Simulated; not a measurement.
The first iterations of a band of AlH₅O₂Si (9 atoms, charge 0, multiplicity 1).

Method: RKS B3LYP-D4/6-31G*.

| Property | Result |
| --- | --- |
| movable images | 9 |
| climbing image | yes |
| spring | 5.0 eV/Å² |
| optimiser | quadratic models (default) |
| start path | through a guess of the saddle point |
| force threshold | 0.05 eV/Å |
| iteration limit | 42 |
| end points | relaxed |

First end point:

```xyz
9
Properties=species:S:1:pos:R:3
Al 0.320 -0.420 0.577
H 0.752 -0.273 2.084
O 1.397 -0.144 -0.719
H 2.311 0.115 -0.547
O -1.272 -0.867 0.199
Si -2.573 -1.240 -0.735
H -3.310 -2.386 -0.137
H -3.498 -0.077 -0.821
H -2.165 -1.620 -2.116
```

Last end point:

```xyz
9
Properties=species:S:1:pos:R:3
Al -0.376 1.048 0.508
H 1.918 -0.600 1.106
O 1.455 -0.313 0.301
H 0.867 -1.047 0.029
O -1.077 -0.435 -0.192
Si -2.389 -1.198 -0.834
H -2.623 -2.500 -0.145
H -3.631 -0.383 -0.704
H -2.181 -1.485 -2.282
```

| iteration | highest image above the first end (eV) | largest band force component (eV/Å) |
| --- | --- | --- |
| 1 | 5.212 | 33.011 |
| 2 | 3.478 | 2.807 |
| 3 | 3.140 | 1.468 |
| 4 | 2.965 | 1.750 |
| 5 | 2.876 | 0.698 |
| 6 | 2.471 | 0.691 |
| 7 | 2.717 | 1.453 |
| 8 | 2.456 | 1.642 |

Question: Does the band converge within its limit, and where does its top end?

Answer: The run converged. It ended after 24 iterations with the highest image 2.918 eV above the first end. Neighbouring images differ by up to 1.3 eV, so the band resolves the path poorly. A vibrational analysis at the climbing image gives one clearly imaginary mode, 1418i cm⁻¹: a first-order saddle point. The orbitals stay closed-shell, which can raise the energy where a bond breaks towards radicals; this wasn't checked here.

Run time: 10 min on 1 thread of Arm Neoverse V2 (shared host), peak memory 0.15 GiB.
